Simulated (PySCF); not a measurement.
Someone meant to run TPSS/6-31G run with PySCF on C₂H₆BCl, singlet, geometry from GFN2-xTB.

The PySCF input:
```python
from pyscf import gto, scf, dft

mol = gto.M(
    atom='''
B    -0.341209   -0.054941    0.069220
Cl    1.317371    0.211657   -0.266234
C    -0.740284   -0.969385    1.294242
H    -1.682794   -1.488577    1.137144
H    -0.877596   -0.345792    2.178685
H     0.018587   -1.704934    1.550219
C    -1.429621    0.620646   -0.855566
H    -2.361010    0.816921   -0.329983
H    -1.675543   -0.055972   -1.675035
H    -1.091480    1.547323   -1.313216
''',
    basis='6-31g',
    charge=0,
    spin=0,
    verbose=3,
)

mf = dft.RKS(mol)
mf.xc = ',tpss'
mf.kernel()
```

It wrote (shortened):

```
converged SCF energy = -521.531569586526
```

### Question
Why isn't this the intended calculation, and what should change?

### Answer
A comma was put ahead of the name, which keeps the correlation part alone. The run ends without an error, but with the wrong result: -521.53157 Eh against -564.91173 Eh for the correct input (43.38 Eh). Signs: functional in use ,tpss in place of tpss. Mend: 'tpss'.
```diff
 mf = dft.RKS(mol)
-mf.xc = ',tpss'
+mf.xc = 'tpss'
 mf.kernel()
```
